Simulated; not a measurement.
Reactions of CH6FGaGe, SMILES `[F][GeH2][CH2][GaH2]`.

Computed with an electronic-structure code on PBE0-D4/def2-TZVP structures; ΔE is electronic, products minus reactants. CCSD(T)/CBS is the MP2 limit (def2-TZVPP, def2-QZVPP) plus CCSD(T) − MP2 in def2-TZVPP, frozen cores. This one scheme is used for every species, atoms too. For atomizations the MP2-based limit and the directly extrapolated one differ by several kJ/mol either way, and by 10 to 25 for some Ge, Se and Sn compounds, so smaller differences from it don't rank the levels. No spin–orbit coupling; open shells (•) take unrestricted orbitals. Spin–orbit coupling would lower the free atoms: a little for C, F; clearly for Ga, Ge. For Ga, Ge outer-core shells are correlated without core-valence functions, so the limit isn't a true one: a few kJ/mol of doubt a bond, and 10 to 20 or more in all where bonds break to atoms. Scalar relativity is left out up to krypton. One conformer a species, not always the lowest. Close contacts that the SMILES don't draw, and that count in the energies: Ga···F 2.25 Å in `[F][GeH2][CH2][GaH2]`.

Question: Order these by ΔE at CCSD(T)/CBS, lowest first. (Best estimate.)
A. `[F][GeH2][CH2][GaH2]` → C• + F• + Ga• + Ge• + 6 H•
B. `[F][GeH2][CH2][GaH2]` + HCl → `[F][GeH2][CH2]Cl` + `[GaH3]`
C. `[F][GeH2][CH2][GaH2]` + `[OH][GeH3]` → `[F][GeH2][O][GeH3]` + `[CH3][GaH2]`
D. `[F][GeH2][CH2][GaH2]` + `CNC` → `C[N](C)[GaH2]` + `[CH3][GeH2][F]`
E. `[F][GeH2][CH2][GaH2]` + H₂ → `[GaH2][CH2][GeH3]` + H–F
F. `[F][GeH2][CH2][GaH2]` + H₂ → `[CH3][GaH2]` + `[F][GeH3]`

Answer: D (-35.7 kJ/mol), C (-23.0 kJ/mol), F (+16.7 kJ/mol), E (+65.6 kJ/mol), B (+115.2 kJ/mol), A (+3075.9 kJ/mol).

Largest T1 diagnostic: 0.015, for `C[N](C)[GaH2]`.

Wall-clock times of runs on species here (2 to 12 atoms): CCSD(T)/def2-QZVPP single point (5 runs), 0.15 to 29 s each; PBE0-D4/def2-TZVP relaxation (14 runs), 0.15 to 39 s each; MP2/def2-QZVPP single point (8 runs), 7.5 to 28 s each; PBE0-D4/def2-TZVP vibrational analysis (12 runs), 0.15 s to 2.8 min each. They ran on 2 to 4 threads of various AMD EPYC, Arm Neoverse and Intel Xeon processors (where recorded). Some hosts were shared with other jobs. The program was a development build.
